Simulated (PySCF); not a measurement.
Cartesian coordinates in Å; atom numbers follow the order of the lines, from 1:
```xyz
17

F     2.4493   -0.7573   -1.2504
C     2.8174   -0.8211    0.0584
F     3.7175   -1.7933    0.1765
O     1.7661   -1.1308    0.8389
C     0.7579   -0.1260    0.9089
C    -0.1226   -0.3885    2.0911
C    -1.4561   -0.3526    1.9565
C    -2.0906   -0.0691    0.6245
Ge   -0.5478   -0.1075   -0.6033
H     3.2814    0.1538    0.3118
H     1.2518    0.8620    1.0143
H     0.3540   -0.5984    3.0545
H    -2.0973   -0.5265    2.8284
H    -2.5730    0.9232    0.6123
H    -2.8770   -0.8013    0.3821
H    -0.4720   -1.3933   -1.4357
H    -0.4291    1.1373   -1.4994
```

Geometry: PBE0-D3(BJ)/def2-SVP; GIAO absolute shieldings from PySCF 2.14, gas phase, non-relativistic, averaged over equivalent atoms.

At B97-2/pcSseg-1 (217 basis functions, 78 s wall time on 1 thread of an Arm Neoverse N1, shared host):
```json
{"atoms": "F1", "σ (ppm)": "274.1"}
{"atoms": "F3", "σ (ppm)": "277.0"}
{"atoms": "C7", "σ (ppm)": "43.5"}
{"atoms": "C6", "σ (ppm)": "45.7"}
{"atoms": "C2", "σ (ppm)": "62.8"}
{"atoms": "C5", "σ (ppm)": "110.4"}
{"atoms": "C8", "σ (ppm)": "166.5"}
{"atoms": "O4", "σ (ppm)": "213.2"}
{"atoms": "Ge9", "σ (ppm)": "1425.2"}
{"atoms": "H12", "σ (ppm)": "25.15"}
{"atoms": "H13", "σ (ppm)": "25.16"}
{"atoms": "H10", "σ (ppm)": "25.51"}
{"atoms": "H17", "σ (ppm)": "26.88"}
{"atoms": "H11", "σ (ppm)": "26.98"}
{"atoms": "H16", "σ (ppm)": "27.00"}
{"atoms": "H15", "σ (ppm)": "29.55"}
{"atoms": "H14", "σ (ppm)": "29.65"}
```

Predict the values at PBE0/pcSseg-1 on the same geometry.

## Answers


```json
{"atoms": "F1", "σ at PBE0/pcSseg-1": "272.6", "change": "-1.5"}
{"atoms": "F3", "σ at PBE0/pcSseg-1": "275.6", "change": "-1.4"}
{"atoms": "C7", "σ at PBE0/pcSseg-1": "40.9", "change": "-2.6"}
{"atoms": "C6", "σ at PBE0/pcSseg-1": "43.1", "change": "-2.6"}
{"atoms": "C2", "σ at PBE0/pcSseg-1": "62.0", "change": "-0.8"}
{"atoms": "C5", "σ at PBE0/pcSseg-1": "110.5", "change": "+0.1"}
{"atoms": "C8", "σ at PBE0/pcSseg-1": "167.5", "change": "+1.0"}
{"atoms": "O4", "σ at PBE0/pcSseg-1": "213.4", "change": "+0.2"}
{"atoms": "Ge9", "σ at PBE0/pcSseg-1": "1435.9", "change": "+10.7"}
{"atoms": "H12", "σ at PBE0/pcSseg-1": "24.99", "change": "-0.16"}
{"atoms": "H13", "σ at PBE0/pcSseg-1": "25.00", "change": "-0.16"}
{"atoms": "H10", "σ at PBE0/pcSseg-1": "25.42", "change": "-0.09"}
{"atoms": "H17", "σ at PBE0/pcSseg-1": "26.73", "change": "-0.15"}
{"atoms": "H11", "σ at PBE0/pcSseg-1": "26.86", "change": "-0.12"}
{"atoms": "H16", "σ at PBE0/pcSseg-1": "26.84", "change": "-0.16"}
{"atoms": "H15", "σ at PBE0/pcSseg-1": "29.44", "change": "-0.11"}
{"atoms": "H14", "σ at PBE0/pcSseg-1": "29.53", "change": "-0.12"}
```

The largest change is at Ge9 (germanium bonded to 2 C, 2 H, in a 5-membered ring). Cost: 217 basis functions, 99 s wall time on 1 thread of an Arm Neoverse N1, shared host. The order of the carbon signals is the same at both levels.

Relativistic effects, spin–orbit coupling among them, are left out; they matter for Ge and for the light atoms bonded to it.
